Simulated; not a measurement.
Starting geometry of a relaxation: [TiO]+, multiplicity 2.

```xyz
2

Ti    -0.0128     0.0013    -1.0298
O      0.0128    -0.0013     1.0298
```
Charge +1, spin multiplicity 2.

Problem. Does this structure survive relaxation with PBE0/def2-TZVP, unrestricted, and what comes out?

Solution. After 6 energy evaluations the energy has fallen by 66.0 kcal/mol and the intended bonds are there. The end point (C∞v): minimum.

Final geometry:
```xyz
2

Ti    -0.0097     0.0010    -0.7787
O      0.0097    -0.0010     0.7787
```

No other multiplicity that converged ends lower. At the end point <S²> = 0.76. Bonds are judged by distance (1.2 times the sum of covalent radii, 1.32 for bridging hydrogen, 1.5 where pieces are held stiffly; atoms across a flat four-ring of two O, N, S or halogen bridges, and doubly bridged s-block atoms, are not joined).
